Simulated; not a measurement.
I II, configuration [Kr] 4d10 5s2 5p4 (the NIST ground configuration).

Method: scalar-relativistic Kohn-Sham, BLYP, spin-polarised, spherical densities, finite nucleus; open shells are filled with parallel spins first (spin-orbit coupling, left out, can overturn this in heavy ions); Fermi nuclear charge, rms radius 4.75 fm; computed with a radial shooting solver on a logarithmic mesh with Libxc functionals.

Energy parts (hartree):
part                        energy
total                  -7116.45133
kinetic                 7469.66609
electron-nucleus      -17200.47551
Hartree                 2795.76694
exchange-correlation    -181.40886

Orbitals (lengths in bohr, moments of r in powers of bohr; r(90%) holds 90 % of the orbital's charge):
orbital  occ.  eigenvalue (hartree)     <r^2>  r(90%)
1s up       1             -1212.607  0.001005  0.0490
1s down     1             -1212.605  0.001005  0.0490
2s up       1             -187.6468   0.01619   0.181
2s down     1             -187.6456   0.01619   0.181
2p up       3             -168.4772   0.01282   0.167
2p down     3             -168.4750   0.01282   0.167
3s up       1             -38.13790    0.1128   0.462
3s down     1             -38.13565    0.1128   0.462
3p up       3             -31.92593    0.1130   0.468
3p down     3             -31.92337    0.1130   0.468
3d up       5             -22.61599   0.09860   0.453
3d down     5             -22.61354   0.09859   0.453
4s up       1              -6.97523    0.6185    1.07
4s down     1              -6.96987    0.6183    1.07
4p up       3              -5.02768    0.7151    1.16
4p down     3              -5.02221    0.7143    1.16
4d up       5              -2.19005    0.9965    1.41
4d down     5              -2.18177    0.9890    1.40
5s up       1              -0.97866     4.157    2.79
5s down     1              -0.93338     4.160    2.80
5p up       3              -0.57709     6.111    3.43
5p down     1              -0.53172     6.316    3.50

The highest occupied level is 5p down at -14.469 eV. For comparison, the ionisation energy in NIST's Atomic Spectra Database is 19.131 eV (measured). In exact Kohn-Sham theory the highest level is minus the ionisation energy, but local and semilocal functionals leave it too shallow, through self-interaction and a potential that decays too fast; potentials with the right tail come closer. The density falls to 0.001 e/bohr^3 at r = 4.20 bohr. Spin moment in Bohr magnetons: 2. Summed over all electrons, <r^2> = 50.42 bohr^2, which gives a Langevin (diamagnetic) susceptibility term of -39.9 x 10^-6 cm^3/mol. The spin density at the nucleus is -1.307 e/bohr^3 (1s -0.299, 2s 0.082, 3s 0.064, 4s 0.224, 5s -1.378).

The run behind this took 0.18 s (wall time) on one thread (processor not recorded).
